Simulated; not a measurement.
Reaction (redistribution): `OBO` + `[SiH3][AlH][CH2]CCl` → `OBCCCl` + `[OH][AlH][SiH3]`

Program: an electronic-structure code. Geometries: PBE0-D4/def2-TZVP. ΔE: electronic, gas phase. CCSD(T)/CBS adds triple-zeta CCSD(T) − MP2 to the extrapolated MP2 energy (def2 sets, frozen cores). This one scheme is used for every species. DFT in def2-TZVPP. B3LYP here is the variant with VWN-RPA as its local correlation; programs differ in this. One conformer a species, not always the lowest.

```tsv
level	ΔE (kJ/mol)	difference from CCSD(T)/CBS
PBE0-D4	-8.6	8.2
ωB97X-V	-16.9	-0.1
B2PLYP	-17.4	-0.6
B3LYP	-15.4	1.4
HF/def2-TZVPP	-18.1	-1.3
MP2/def2-QZVPP	-18.5	-1.7
SCS-MP2/def2-QZVPP	-20.1	-3.3
HF/CBS(def2)	-18.4	-1.6
MP2/CBS(def2)	-18.6	-1.8
CCSD/CBS(def2)	-18.0	-1.2
CCSD(T)/CBS	-16.8	0
```

Largest T1 diagnostic among the species: 0.014.

CCSD(T)/CBS has its own doubt, a few kJ/mol and more with outer-core shells, so smaller differences from it don't rank the levels.

Wall-clock times of runs on species here (6 to 13 atoms): PBE0-D4/def2-TZVPP single point (4 runs), 2.2 to 4.9 s each on 2 to 4 threads; PBE0-D4/def2-TZVP vibrational analysis, 72 s on 2 threads. They ran on various AMD EPYC and Arm Neoverse processors. The hosts were shared, and the program was a development build.
